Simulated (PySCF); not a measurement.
Compound: Zr(C5H4SH)Cl3, C5H5Cl3SZr (singlet state).
Cartesian coordinates in Å at the PBE0-D3(BJ)/def2-SVP level; atoms count from 1:
```
atom  x, y, z in Å
Zr1    0.0825    0.2461   -1.3756
C2     0.0608   -0.9590    0.8135
S3     0.4965   -2.6588    0.8420
C4    -1.2596   -0.4870    0.5844
C5    -1.2284    0.9293    0.6261
C6     0.1050    1.3333    0.8666
C7     0.9044    0.1705    0.9847
H8     1.8107   -2.4724    0.5955
H9    -2.1339   -1.1098    0.4016
H10   -2.0802    1.5913    0.4734
H11    0.4622    2.3604    0.9273
H12    1.9776    0.1397    1.1647
Cl13   2.2839   -0.4173   -1.9240
Cl14  -0.1599    2.3970   -2.3113
Cl15  -1.3543   -1.1393   -2.6249
```

Computed with PBE0-D3(BJ)/def2-SVP geometry optimisation, gas phase, def2 core potentials past Kr (PySCF).

Take the most abundant isotopes and a rigid rotor. The values belong to one conformer.

(1) Give the principal moments of inertia and the rotational constants in GHz.

(2) Classify the top.

(3) Is it planar, by Δ = Ic − Ia − Ib?

(4) Give the other two planar moments, Paa and Pbb, and the rms extents of the mass along the axes.

(5) Where do the levels up to J = 5 lie, in MHz?

(6) Which types of transition are allowed, and where do some lines up to J = 2 fall?

(7) Estimate the classical rotational partition function at 50 K, 100 K and 200 K.

Results:

(1) Ia = 664.76, Ib = 1011.24, Ic = 1061.05 u·Å²; 505379 MHz·u·Å²/I gives 760.2, 499.8 and 476.3 MHz, that is A = 0.7602, B = 0.4998, C = 0.4763 GHz.

(2) An asymmetric top. Ray's parameter κ = (2B − A − C)/(A − C) = -0.835; −1 is the prolate and +1 the oblate limit.

(3) Not planar: Δ = Ic − Ia − Ib = -614.94 u·Å². For a rigid frame Δ = −2 Σ m c², so Σ m c² = 307.47 u·Å² lies off the ab plane: 14.75 from hydrogen and 292.72 from heavier atoms. The atom farthest from that plane is 2.20 Å away.

(4) Paa = Σ m a² = (Ib + Ic − Ia)/2 = 703.77 and Pbb = Σ m b² = (Ia + Ic − Ib)/2 = 357.28 u·Å². With the mass M = 291.82 u, the rms extents √(P/M) along a, b and c are 1.55, 1.11, 1.03 Å.

(5) Above 0(0,0):
J = 1: 1(0,1) 976, 1(1,1) 1237, 1(1,0) 1260
J = 2: 2(0,2) 2927, 2(1,2) 3165, 2(1,1) 3236, 2(2,1) 4017, 2(2,0) 4019
J = 3: 3(0,3) 5849, 3(1,3) 6057, 3(1,2) 6198, 3(2,2) 6945, 3(2,1) 6953, 3(3,1) 8307, 3(3,0) 8307
J = 4: 4(0,4) 9738, 4(1,4) 9912, 4(1,3) 10146, 4(2,3) 10848, 4(2,2) 10871, 4(3,2) 12214, 4(3,1) 12215, 4(4,1) 14117, 4(4,0) 14117
J = 5: 5(0,5) 14590, 5(1,5) 14727, 5(1,4) 15078, 5(2,4) 15725, 5(2,3) 15776, 5(3,3) 17099, 5(3,2) 17101, 5(4,2) 19001, 5(4,1) 19001, 5(5,1) 21448, 5(5,0) 21448
The levels of one J sum to (2J + 1)J(J + 1)(A + B + C)/3.

(6) The dipole components are |μa| = 2.60 D, |μb| = 3.20 D, |μc| = 0.67 D. Intensities carry the squares of the components, which stand as 0.66 : 1.00 : 0.04 (a : b : c). Some of the stronger lines:

| type | branch | J(Ka,Kc) | MHz | lower level (cm⁻¹) |
| --- | --- | --- | --- | --- |
| b | Q | 2(1,1) ← 2(0,2) | 309 | 0.098 |
| c | Q | 2(2,1) ← 2(1,1) | 781 | 0.108 |
| b | Q | 2(2,0) ← 2(1,1) | 783 | 0.108 |
| b | Q | 2(2,1) ← 2(1,2) | 852 | 0.106 |
| a | R | 1(0,1) ← 0(0,0) | 976 | 0.000 |
| b | R | 1(1,1) ← 0(0,0) | 1237 | 0.000 |
| c | R | 1(1,0) ← 0(0,0) | 1260 | 0.000 |
| b | R | 2(0,2) ← 1(1,1) | 1690 | 0.041 |
| a | R | 2(1,2) ← 1(1,1) | 1929 | 0.041 |
| a | R | 2(0,2) ← 1(0,1) | 1951 | 0.033 |
| a | R | 2(1,1) ← 1(1,0) | 1976 | 0.042 |
| b | R | 2(1,2) ← 1(0,1) | 2189 | 0.033 |
| c | R | 2(1,1) ← 1(0,1) | 2260 | 0.033 |
| b | R | 2(2,1) ← 1(1,0) | 2757 | 0.042 |
| c | R | 2(2,0) ← 1(1,0) | 2759 | 0.042 |
| c | R | 2(2,1) ← 1(1,1) | 2781 | 0.041 |
| b | R | 2(2,0) ← 1(1,1) | 2782 | 0.041 |

(7) Point group C1, symmetry number σ = 1; q = (√π/σ)·√((kT/h)³/(ABC)), k/h = 20836.6 MHz/K: 140000 at 50 K, 396000 at 100 K, 1120000 at 200 K.

Not checked by PBE0-D3(BJ)/def2-SVP frequencies. These are rigid-rotor constants of the computed structure; measured ground-state constants (B0) also hold zero-point vibration. Quadrupole hyperfine structure (35Cl) is left out.

Timing: the PBE0-D3(BJ)/def2-SVP geometry optimisation behind this (15 atoms in its input) needed 7.4 min on one thread of Intel Xeon Platinum 8375C, with a peak memory of 1.1 GiB. The host was shared, so the time is rough.
